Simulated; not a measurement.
Consider the substitution at a C–N bond: `CNNC` + `O[Si](F)(Cl)Cl` → `CO[Si](F)(Cl)Cl` + `CNN`.

Calculated with an electronic-structure code (gas phase, PBE0-D4/def2-TZVP geometries, no zero-point term in ΔE). CCSD(T)/CBS is the MP2 limit (def2-TZVPP, def2-QZVPP) plus CCSD(T) − MP2 in def2-TZVPP, frozen cores. DFT in def2-TZVPP. One conformer a species, not always the lowest.

```
       level  ΔE (eV)
     LC-ωPBE     0.28
MP2/def2-SVP     0.28
```

Question: What does CCSD(T)/CBS give? (Best estimate.)

Answer: Computed: +0.27 eV. The listed levels differ from it by 0.01, 0.01 eV.

Largest T1 diagnostic among the species: 0.010.

At CCSD(T), def2-SVP lies −0.04 eV from the extrapolated value and def2-TZVPP −0.01 eV. Leaving LDA and LC-ωPBE aside and taking each functional with its dispersion term where it has one, the values, not all of them listed here, spread over 0.08 eV, from BHLYP-D4 to PBE-QIDH. LDA lies +0.09 eV from PBE without D4.

CCSD(T)/CBS has its own doubt, a few kJ/mol and more with outer-core shells, so smaller differences from it don't rank the levels.

Wall-clock times of runs on species here (6 to 12 atoms): LC-wPBE/def2-TZVPP single point (2 runs), 1.5 to 1.7 s each; PBE0-D4/def2-TZVP vibrational analysis (4 runs), 50 s to 1.9 min each. They ran on 2 to 4 threads of Intel Xeon 6975P-C (where recorded). Some hosts were shared, so the times are rough. The program was a development build.
